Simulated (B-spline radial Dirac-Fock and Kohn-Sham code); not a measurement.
# X-ray scattering factor of Bk⁶³⁺

System: the Bk⁶³⁺ ion, configuration [Ar] 3d10 4s2 4p4.

Input of the calculation (task.json; shells as n, l, electrons):

```json
{"items": [{
  "Z": 97,
  "q": 63,
  "cfg": [[1, 0, 2], [2, 0, 2], [2, 1, 6], [3, 0, 2], [3, 1, 6], [3, 2, 10], [4, 0, 2], [4, 1, 4]],
  "A": 247,
  "rrms": 5.8153,
  "do": ["scatter"],
  "s": [0.0, 0.09, 0.1, 0.12, 0.15, 0.18, 0.21, 0.26, 0.31, 0.37, 0.44, 0.53, 0.64, 0.76, 0.92, 1.1, 1.32, 1.58, 1.9, 2.28, 2.73, 3.27, 3.93],
  "pz": [0, 0.1, 0.2, 0.3, 0.4, 0.5, 0.6, 0.8, 1.0, 1.2, 1.4, 1.6, 1.8, 2.0, 2.5, 3.0, 4.0, 5.0, 7.0, 10.0, 15.0, 20.0, 30.0, 40.0, 60.0, 100.0],
  "hv_scatter": [1000, 2000, 8047.8, 10000, 30000, 200000, 500000, 1000000]
}]}
```

Command: `python xray_run.py task.json out`

These are calculated numbers from a radial B-spline solver; the model is Dirac-Fock orbitals of the configuration average with a finite nucleus. f₀ is the Fourier transform of the spherical electron density, S the Waller-Hartree incoherent function, and s = sin θ/λ.

```tsv
s (Å⁻¹)	f₀	S
0	34.000	0.000
0.09	33.947	0.055
0.1	33.934	0.068
0.12	33.905	0.098
0.15	33.852	0.152
0.18	33.787	0.218
0.21	33.711	0.296
0.26	33.559	0.450
0.31	33.376	0.634
0.37	33.118	0.891
0.44	32.765	1.237
0.53	32.236	1.746
0.64	31.485	2.448
0.76	30.555	3.287
0.92	29.175	4.476
1.1	27.500	5.843
1.32	25.383	7.480
1.58	22.932	9.298
1.9	20.164	11.326
2.28	17.352	13.438
2.73	14.644	15.577
3.27	12.049	17.763
3.93	9.559	20.066
```

f₀ starts at the number of electrons, 34, and has fallen to half at s ≈ 2.34 Å⁻¹. The sum of ⟨r²⟩ over the electrons is 0.8963 bohr².
